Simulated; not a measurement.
Ag(CO)(SH) (CHAgOS). Charge 0, multiplicity 1. Geometry relaxed at B3LYP-D4/def2-TZVP.

```
atom    x (Å)    y (Å)    z (Å)
 Ag1  -0.0937   0.2299  -0.0767
  C2   1.7585   0.5125   0.7189
  O3   2.7826   0.6537   1.1610
  S4  -2.2046  -0.0318  -0.9924
  H5  -2.2428  -1.3643  -0.8108
```

In the def2 sets Ag takes a core potential; there is no spin–orbit coupling.

(1) Estimate the harmonic wavenumbers at RKS B3LYP-D4/def2-TZVP (unscaled). Is this a minimum?

Results:

(1) 58, 59, 287, 290, 311, 363, 605, 2213, 2659 cm⁻¹. Yes, no mode is imaginary beyond noise. Zero-point energy 40.9 kJ/mol. Run time 32 s (4 threads of Arm Neoverse V2 on a shared host).
